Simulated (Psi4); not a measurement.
Input for Psi4:
```
memory 2 GB

molecule {
0 2
C     0.60085967    1.81351297    0.01556469
C     0.61610420    0.51445077    0.00328056
C    -0.56525911   -0.35580246   -0.00191456
C    -0.48769899   -1.67890196   -0.01458395
H    -0.11254112    2.60487760    0.02484085
H     1.56076214   -0.02055891   -0.00416798
H    -1.52208225    0.14758648    0.00526689
H     0.45913300   -2.19376719   -0.02184815
H    -1.36930637   -2.29769393   -0.01817201
}

set {
  basis 6-31g*
  reference uhf
}

energy('mp2')
print_variables()
```

Task: What does this run give for the MP2 correlation energy, nuclear repulsion energy, number of basis functions?

Result: 
```yaml
MP2 correlation energy: -0.4640 Eh
nuclear_repulsion_energy: 97.4332 Eh
number_of_basis_functions: 70
```

The correlation energy belongs to the state on which the SCF converged, which isn't shown to be the lowest. Its UHF wavefunction is heavily spin-contaminated (⟨S²⟩ = 1.25, well above the value of a pure doublet), and the MP2 correlation energy rests on that reference.
